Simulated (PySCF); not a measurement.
Compound: C5H6O2S2.
SMILES with atom numbers: `[CH3:1][S:2](=[O:3])(=[O:4])[c:5]1[cH:6][cH:7][s:8][cH:9]1`

Cartesian coordinates in Å at the PBE0-D3(BJ)/def2-TZVP level; atoms count from 1:
```xyz
15
C5H6O2S2 angstrom
C     -2.168    0.446    0.092
S     -1.107   -0.864   -0.447
O     -1.422   -2.029    0.330
O     -1.155   -0.900   -1.882
C      0.494   -0.319    0.023
C      1.292    0.562   -0.750
C      2.490    0.804   -0.151
S      2.637   -0.034    1.331
C      1.094   -0.726    1.180
H     -3.179    0.149   -0.191
H     -2.089    0.549    1.173
H     -1.888    1.368   -0.416
H      0.989    0.962   -1.707
H      3.300    1.422   -0.508
H      0.698   -1.409    1.916
```

NICS = −σ at a ghost point: NICS(0) at the centroid of the ring atoms, NICS(1) 1 Å to either side along the normal of their mean plane, zz for the tensor component along that normal. Level: GIAO B97-2/pcSseg-2 (PySCF, non-relativistic, gas phase) on the PBE0-D3(BJ)/def2-TZVP geometry, one conformer.

Ring bond lengths (Å): C5–C6 1.418, C6–C7 1.361, C7–S8 1.710, S8–C9 1.697, C9–C5 1.366.

Q: What do the NICS probes read (ppm)?

A: 
```tsv
ring	type	NICS(0)	NICS(1), two faces	NICS(1)zz, two faces	rms pucker (Å)	centre to ring atoms, mean (Å)
C5–C6–C7–S8–C9	5-membered ring with S; formal bonds all aromatic	-13.4	-10.3 / -10.1	-28.1 / -27.3	0.00	1.28
```

Q: What can be read from them?

A: 
- C5–C6–C7–S8–C9: mean NICS(1)zz -27.7 ppm, shielded, aromatic by this magnetic criterion (flat ring, no four-coordinate atom).

Q: What does the geometric index give? HOMA takes Krygowski's 1993 parameters.

A: 
- C5–C6–C7–S8–C9: HOMA 0.86; the largest term is that of C5–C6, α(R − Ropt)² = 0.24. The geometric and the magnetic index point the same way.

Q: Give the inner angles of the rings.

A: 
- C5–C6–C7–S8–C9: C5 113.6°, C6 111.5°, C7 111.7°, S8 92.6°, C9 110.7°; sum 540.0° against 540° for a flat convex ring.

Q: How do the values depend on the level or the medium?

A: 
```
                               level  NICS(0), C5–C6–C7–S8–C9  mean NICS(1)zz, C5–C6–C7–S8–C9
                 B97-2/pcSseg-2, gas                    -13.4                           -27.7
                   KT3/pcSseg-2, gas                    -13.7                           -27.5
                  PBE0/pcSseg-2, gas                    -13.3                           -27.9
               wB97X-D/pcSseg-2, gas                    -13.0                           -27.5
   WP04/pcSseg-2, IEF-PCM chloroform                    -13.4                           -26.2
wB97X-D/pcSseg-2, IEF-PCM chloroform                    -12.9                           -27.5
```

The geometry is the same throughout; the continuum's cavity takes Bondi-type radii × 1.2.

On 2 threads, AMD EPYC 7R43 (x86_64), on a shared host, this took 2.4 min wall, 5.3 min CPU and 2.8 GiB of memory at its peak. This is the whole shielding run at B97-2/pcSseg-2, SCF included.
